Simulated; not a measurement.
Species: Pb III. Configuration: [Hg]. All-electron calculation, Dirac Kohn-Sham, BLYP, spin-unpolarised, spherical densities, finite nucleus; Fermi nuclear charge, rms radius 5.5012 fm. Program: a radial shooting solver on a logarithmic mesh with Libxc functionals.

Spin-orbit splittings of the eigenvalues, e(l+1/2) - e(l-1/2), with zeta = 2 splitting/(2l+1) and mean radii in bohr:

| shell | occ. | splitting (eV) | zeta (eV) | <r> j=l-1/2 | <r> j=l+1/2 |
|---|---|---|---|---|---|
| 2p | 6 | 2190 | 1460 | 0.05487 | 0.06379 |
| 3p | 6 | 488.6 | 325.7 | 0.1644 | 0.1807 |
| 3d | 10 | 104.0 | 41.60 | 0.1570 | 0.1619 |
| 4p | 6 | 119.6 | 79.75 | 0.3853 | 0.4199 |
| 4d | 10 | 22.33 | 8.931 | 0.4246 | 0.4357 |
| 4f | 14 | 5.032 | 1.438 | 0.4508 | 0.4572 |
| 5p | 6 | 22.41 | 14.94 | 0.9124 | 1.004 |
| 5d | 10 | 2.615 | 1.046 | 1.268 | 1.315 |
| 6p | 0 | 2.225 | 1.483 | 2.598 | 2.869 |

Timing: the calculation behind this needed 0.25 s of wall time on one thread of Arm Neoverse N1. The host was shared with other jobs, which can slow a run.
